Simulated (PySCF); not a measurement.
TaCp2Me2, C12H16Ta (doublet state).
Bonds: Ta1–C2, Ta1–C3, Ta1–C4, Ta1–C5, Ta1–C6, Ta1–C12, Ta1–C13, Ta1–C14, Ta1–C15, Ta1–C16, Ta1–C22, Ta1–C26, C2–C3, C2–C6, C3–C4, C4–C5, C5–C6, C12–C13, C12–C16, C13–C14, C14–C15, C15–C16. Hydrogens: H7 on C2; H8 on C3; H9 on C4; H10 on C5; H11 on C6; H17 on C12; H18 on C13; H19 on C14; H20 on C15; H21 on C16; H23, H24, H25 on C22; H27, H28, H29 on C26.

Theory: PBE0-D3(BJ)/def2-SVP geometry optimisation, gas phase, def2 core potentials past Kr (PySCF 2.14.0).

What internal coordinates does the optimisation give?

| bond | length (bohr) |
| --- | --- |
| Ta1–C2 | 4.483 |
| Ta1–C3, Ta1–C12 | 4.547 |
| Ta1–C4 | 4.644 |
| Ta1–C5, Ta1–C14, Ta1–C15 | 4.615 |
| Ta1–C6 | 4.527 |
| Ta1–C13, Ta1–C16 | 4.589 |
| Ta1–C22, Ta1–C26 | 4.239 |
| C2–C3 and 4 like bonds | 2.688 |
| C2–H7 and 9 like bonds | 2.056 |
| C3–C4 and 4 like bonds | 2.675 |
| C22–H23 and 5 like bonds | 2.085 |

Bonds in one row agree within 0.02 bohr and their mean is given. A selection of angles:
| angle | degrees |
| --- | --- |
| C2–Ta1–C3 | 34.7 |
| C2–Ta1–C4 | 56.6 |
| C2–Ta1–C12 | 136.4 |
| C2–Ta1–C13 | 113.6 |
| C2–Ta1–C14 | 82.4 |
| C2–Ta1–C16 | 112.5 |
| C2–Ta1–C22 | 127.7 |
| C2–Ta1–C26 | 123.8 |
| C3–Ta1–C4 | 33.9 |
| C3–Ta1–C5 | 56.4 |
| C3–Ta1–C12 | 141.8 |
| C3–Ta1–C13 | 107.7 |
| C3–Ta1–C14 | 89.8 |
| C3–Ta1–C15 | 106.3 |
| C3–Ta1–C16 | 140.0 |
| C3–Ta1–C22 | 93.3 |
| C3–Ta1–C26 | 132.5 |
| C4–Ta1–C12 | 157.8 |
| C4–Ta1–C13 | 130.8 |
| C4–Ta1–C14 | 122.9 |
| C4–Ta1–C15 | 137.8 |
| C4–Ta1–C16 | 167.6 |
| C4–Ta1–C22 | 75.7 |
| C4–Ta1–C26 | 100.8 |
| C5–Ta1–C12 | 161.7 |
| C5–Ta1–C13 | 163.6 |
| C5–Ta1–C15 | 128.4 |
| C5–Ta1–C22 | 95.1 |
| C5–Ta1–C26 | 76.8 |
| C6–Ta1–C12 | 145.5 |
| C6–Ta1–C13 | 144.2 |
| C6–Ta1–C14 | 110.4 |
| C6–Ta1–C15 | 94.3 |
| C6–Ta1–C22 | 128.7 |
| C6–Ta1–C26 | 89.1 |
| C12–Ta1–C22 | 84.1 |
| C12–Ta1–C26 | 85.0 |
| C13–Ta1–C22 | 80.7 |
| C13–Ta1–C26 | 118.0 |
| C14–Ta1–C22 | 110.5 |
| C14–Ta1–C26 | 136.1 |
| C16–Ta1–C26 | 80.2 |
| C22–Ta1–C26 | 82.3 |
| Ta1–C2–C3 | 74.0 |

Torsions: C2–Ta1–C4–C3 -38° (synclinal); C2–Ta1–C5–C4 -78° (synclinal); C2–Ta1–C12–C13 59° (synclinal); C2–Ta1–C13–C12 -140° (anticlinal); C2–Ta1–C14–C13 157° (antiperiplanar); C2–Ta1–C15–C14 89° (synclinal); C2–Ta1–C16–C12 142° (anticlinal). The mirror-image conformer, all signs reversed, is as good.

Of the pairs four or more bonds apart, H10···H29 is among the closest relative to their van der Waals radii: 2.40 Å, 100 % of the sum of Bondi's values. The 12 C–Ta bonds span 2.243 Å (Ta1–C22) to 2.457 Å (Ta1–C4), a spread of 0.214 Å. Ta1 (tantalum bonded to 12 C) has angles from 33.5° to 167.6°.

Point group: near Cs, missed by 0.33 Å at most; the miss may be what the optimiser left on a soft mode. Not checked by PBE0-D3(BJ)/def2-SVP frequencies. ⟨S²⟩ = 0.755 (exact for a doublet: 0.75).

Cost: the PBE0-D3(BJ)/def2-SVP geometry optimisation behind this (29 atoms in its input) took 63 min of wall time on one thread of Arm Neoverse N1, with a peak memory of 2.1 GiB. The host was shared with other jobs.
